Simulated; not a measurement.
Species: Pu2+. Configuration: [Hg] 5f6 6p5.75 7s0.25 (fractional occupations, a model configuration). All-electron calculation, Dirac Kohn-Sham, PBE, spin-unpolarised, spherical densities, point nucleus; open shells fill j = l - 1/2 first. Program: a radial shooting solver on a logarithmic mesh with Libxc functionals.

Radial electron density D(r) = 4 pi r^2 rho(r):

r (bohr)  D(r) (e/bohr)
0.002203          65.88
0.003034          89.62
0.004145          114.4
0.005663          135.9
0.007799          147.3
0.01065           143.9
0.01467           132.0
0.02004           131.3
0.02738           154.7
0.03771           181.5
0.05152           171.0
0.07095           147.9
0.09693           169.1
0.1324            168.6
0.1824            116.2
0.2491            124.3
0.3431            111.4
0.4687            55.47
0.6403            41.66
0.8818            29.15
1.205             16.00
1.659             8.965
2.266             3.393
3.096            0.7423
4.264            0.1172
5.825           0.01391
8.022         0.0005174

D(r) has 4 maxima, at r = 0.00845, 0.0409, 0.114, 0.281 bohr, and minima at 0.0175, 0.0721, 0.202 bohr, inside which lie 2.08, 10.90, 30.25 electrons.

Run time: the run behind this took 0.31 s of wall time on one thread (processor not recorded).
